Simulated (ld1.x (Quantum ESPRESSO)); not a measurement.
iron: ultrasoft pseudisation with PBEsol, scalar-relativistic reference atom.

* Element: iron (Fe)
* Generator: ld1.x (Quantum ESPRESSO) 7.5
* Type: ultrasoft
* Functional: PBEsol
* Relativity: scalar-relativistic
* Frozen core: [Ar]
* Valence charge: 8
* Reference configuration: 3d6 4s2 4p0
* Partial waves: 4s (bound): rcut 1.95, rcutus 2.10 bohr; 4s channel at 3.8 Ry: rcut 1.95, rcutus 2.10 bohr; 4p (bound, empty): rcut 2.35, rcutus 2.60 bohr; 4p channel at 0.85 Ry: rcut 2.35, rcutus 2.60 bohr; 3d (bound): rcut 0.90, rcutus 0.95 bohr; 3d channel at 1 Ry: rcut 0.90, rcutus 0.95 bohr
* Local potential: all-electron potential smoothed inside 2.45 bohr (lloc = -1)
* Core correction: none
* Augmentation charge: PSQ, radius 0.95 bohr

All-electron outer shells of the reference configuration (PBEsol, scalar-relativistic, ld1.x):

```tsv
shell	level (eV)	outermost node (bohr)	outermost maximum (bohr)
3s	-93.77	0.33	0.70
3p	-59.92	0.30	0.72
3d	-7.53	–	0.71
4s	-5.31	1.00	2.41
4p	-1.30	1.10	3.29
```

Problem. Is a potential produced?

Solution. No. ld1.x (Quantum ESPRESSO) 7.5 stopped with "find_q: problem finding q": no Bessel wave vectors were found that match the logarithmic derivative at the chosen radius.

Cost: the calculation behind this lasted 0.14 s of wall time on one thread (processor not recorded).
